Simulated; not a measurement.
Results of a calculation; reference values are marked as such.
Ionisation of Pa2+, [Rn] 5f2 6d1, to Pa3+, [Rn] 5f2, under several functionals. Dirac Kohn-Sham, spin-unpolarised, spherical densities, finite nucleus; open shells are shared between the two j in proportion to 2j + 1; a radial shooting solver on a logarithmic mesh with Libxc functionals.

| functional | E(Pa2+) (hartree) | Exc (hartree) | IE (eV) | -e(HOMO) (eV) | <r> HOMO (bohr) | IE error (eV) |
|---|---|---|---|---|---|---|
| LDA (Slater exchange, Perdew-Zunger correlation) | -27271.9871 | -454.7228 | 18.066 | 13.946 | 2.844 | -0.534 |
| PW91 | -27287.9654 | -470.8403 | 17.921 | 13.767 | 2.860 | -0.679 |
| Wu-Cohen GGA | -27284.1095 | -466.9528 | 17.817 | 13.681 | 2.836 | -0.783 |
| PBEsol | -27278.9720 | -461.7649 | 17.821 | 13.697 | 2.838 | -0.779 |
| SOGGA | -27278.2601 | -461.0497 | 17.733 | 13.603 | 2.843 | -0.867 |
| exchange-only PBE | -27280.1482 | -462.9379 | 17.076 | 12.985 | 2.942 | -1.524 |
| PBE | -27285.7155 | -468.5666 | 17.851 | 13.719 | 2.855 | -0.749 |

NIST Atomic Spectra Database: 18.6 eV (semi-empirical). Closest: LDA (Slater exchange, Perdew-Zunger correlation). The Delta-SCF values span 0.99 eV, the total energies 15.98 hartree. The highest occupied level is 6d5/2. Spin polarisation and multiplet splitting are left out, so open shells lie too high by an amount that depends on their filling. Sharing an open shell by 2j + 1 raises it above the true ground level by a part of the spin-orbit splitting, which enters the differences from NIST.

Beside tabulated values, note that spin-unpolarised runs miss the spin-polarisation part of the exchange energy of open shells.

Time and hardware: 14 timed runs behind this needed 0.18 to 0.2 s of wall time each (median 0.19 s), on one thread (processor not recorded).
